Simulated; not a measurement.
These are the eigenvalues of the occupied orbitals of an atom or ion with whole-number occupations (hartree). All-electron calculation, scalar-relativistic Kohn-Sham, BLYP, spin-polarised, spherical densities, finite nucleus; Fermi nuclear charge, rms radius of each element as measured or else 0.836 A^(1/3) + 0.57 fm. Program: a radial shooting solver on a logarithmic mesh with Libxc functionals.

| orbital | eigenvalue |
|---|---|
| 1s up | -4152.771 |
| 1s down | -4152.765 |
| 2s up | -776.4492 |
| 2s down | -776.4462 |
| 2p up | -648.5699 |
| 2p down | -648.5652 |
| 3s up | -198.1699 |
| 3s down | -198.1661 |
| 3p up | -162.5480 |
| 3p down | -162.5438 |
| 3d up | -131.0029 |
| 3d down | -130.9988 |
| 4s up | -52.95715 |
| 4s down | -52.95084 |
| 4p up | -41.30545 |
| 4p down | -41.29885 |
| 4d up | -29.36614 |
| 4d down | -29.35894 |
| 4f up | -16.64841 |
| 4f down | -16.64089 |
| 5s up | -14.58859 |
| 5s down | -14.57247 |
| 5p up | -10.98682 |
| 5p down | -10.97042 |
| 5d up | -7.12475 |
| 5d down | -7.09953 |
| 6s up | -5.10469 |
| 6s down | -5.00697 |
| 6p up | -4.06783 |

Which element is it, and in what charge state? The configuration may be excited. Open shells, if any, are filled with parallel spins first.

Answer. Z = 91, protactinium, charge +8: Pa8+ in [Hg] 6p3. The list shows which subshells hold electrons but not how many an open one holds; the 1s level, -4152.8 hartree, gives Z - s = 91.1 by -(Z - s)^2/2, which with screening and relativity narrows Z to a few neighbours, and the depths of the outer levels then fix element, charge and occupations together.

Time and hardware: the run behind this took 0.29 s of wall time on one thread (processor not recorded).
